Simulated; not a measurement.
Results of a calculation; reference values are marked as such.
Problem. Numerical settings for the radium ion Ra3+, [Hg] 6p5. Level of theory: Dirac Kohn-Sham, PBEsol, spin-unpolarised, spherical densities, finite nucleus; open shells fill j = l - 1/2 first; Fermi nuclear charge, rms radius 5.7211 fm (a radial shooting solver on a logarithmic mesh with Libxc functionals). The defaults (mesh step 0.008 in ln r, mesh end at 40 bohr or more with all orbitals vanishing there, Anderson mixing 0.5 over 9 steps, residual threshold near 1e-9 with the energy settled to 1e-9 hartree or 1e-11 of itself, here a cap of 99 iterations) give E = -25030.628 hartree and 6p3/2 at -37.240 eV in 15 iterations. Run on one thread of a shared host, so times are rough (Arm Neoverse N1): 0.24 s of CPU time, 0.24 s wall, 15 iterations on 2259 mesh points. One setting is changed at a time: mesh step in ln r 0.012; mesh step in ln r 0.05; mesh step in ln r 0.02; mesh end (bohr) 8; mesh end (bohr) 1; residual threshold 0.001; residual threshold 1e-13; mixing 2.5; linear mixing, mixing 0.05; linear mixing, mixing 1; mixing history 2; iteration cap 2. Which runs fail to converge, and which converge to a wrong energy?

Solution. Not converged within the cap: linear mixing, mixing 0.05; linear mixing, mixing 1; iteration cap 2. Settled on a wrong energy, with an occupied level pushed above zero by the early mesh end: mesh end (bohr) 1 (+375 hartree). Apart from these: no run marked as converged misses the energy by more than 1 mhartree.
